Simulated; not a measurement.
The astatine ion At+, configuration [Hg] 6p4 (the NIST ground configuration).

All-electron calculation, Dirac Kohn-Sham, PBE, spin-unpolarised, spherical densities, point nucleus; open shells fill j = l - 1/2 first. Program: a radial shooting solver on a logarithmic mesh with Libxc functionals.

Energy parts (Ry):
| part | energy |
|---|---|
| total | -45854.6538 |
| kinetic | 54163.5577 |
| electron-nucleus | -116653.4977 |
| Hartree | 17466.1985 |
| exchange-correlation | -830.9123 |

Orbitals (lengths in bohr, moments of r in powers of bohr):
| orbital | occ. | eigenvalue (Ry) | <r^4> |
|---|---|---|---|
| 1s1/2 | 2 | -7038.727 | 2.949e-07 |
| 2s1/2 | 2 | -1275.288 | 0.00004160 |
| 2p1/2 | 2 | -1226.159 | 0.00002434 |
| 2p3/2 | 4 | -1035.006 | 0.00004102 |
| 3s1/2 | 2 | -311.5597 | 0.001493 |
| 3p1/2 | 2 | -289.3684 | 0.001286 |
| 3p3/2 | 4 | -246.2746 | 0.001886 |
| 3d3/2 | 4 | -210.2688 | 0.001222 |
| 3d5/2 | 6 | -201.2108 | 0.001368 |
| 4s1/2 | 2 | -73.84084 | 0.03192 |
| 4p1/2 | 2 | -64.11351 | 0.03331 |
| 4p3/2 | 4 | -53.35207 | 0.04774 |
| 4d3/2 | 4 | -37.62157 | 0.05337 |
| 4d5/2 | 6 | -35.61566 | 0.05925 |
| 4f5/2 | 6 | -15.11948 | 0.07888 |
| 4f7/2 | 8 | -14.64223 | 0.08333 |
| 5s1/2 | 2 | -14.27232 | 0.6926 |
| 5p1/2 | 2 | -10.80156 | 0.8975 |
| 5p3/2 | 4 | -8.61054 | 1.333 |
| 5d3/2 | 4 | -3.68612 | 3.129 |
| 5d5/2 | 6 | -3.39832 | 3.595 |
| 6s1/2 | 2 | -2.01117 | 26.06 |
| 6p1/2 | 2 | -1.22116 | 54.35 |
| 6p3/2 | 2 | -0.97756 | 89.62 |

The highest occupied level is 6p3/2 at -13.300 eV. The density falls to 0.001 e/bohr^3 at r = 4.30 bohr.

Timing: the run behind this needed 0.17 s (wall time) on one thread (processor not recorded).
